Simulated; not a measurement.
The gradient vanishes at this geometry of Ge2H6, reached from a start meant as digermane, here in pieces GeH3 + GeH3.

```xyz
8

Ge    -1.7494     0.0006     0.0000
Ge     1.7494    -0.0006     0.0000
H     -3.2837    -0.0003     0.0000
H     -1.0397     1.3433     0.0000
H     -1.0382    -1.3414     0.0000
H      3.2837     0.0003     0.0000
H      1.0397    -1.3433     0.0000
H      1.0382     1.3414     0.0000
```
Charge 0, spin multiplicity 1.

Task: A frequency calculation with PBE/def2-TZVP, restricted follows. What does it show?

Result: Saddle of order 4, 693i, 610i, 312i, 213i cm⁻¹. Modes (cm⁻¹): 693i, 610i, 312i, 213i, 96, 201, 353, 444, 754, 788, 842, 845, 2135, 2137, 2195, 2218, 2230, 2252. The lowest imaginary mode moves mainly H8, H5, H4, H7. Stepping along it and relaxing lowers the energy by 87.6 kcal/mol: it rearranges (formed Ge1–Ge2), SMILES [GeH3][GeH3], and the point group is then D3d (minimum).
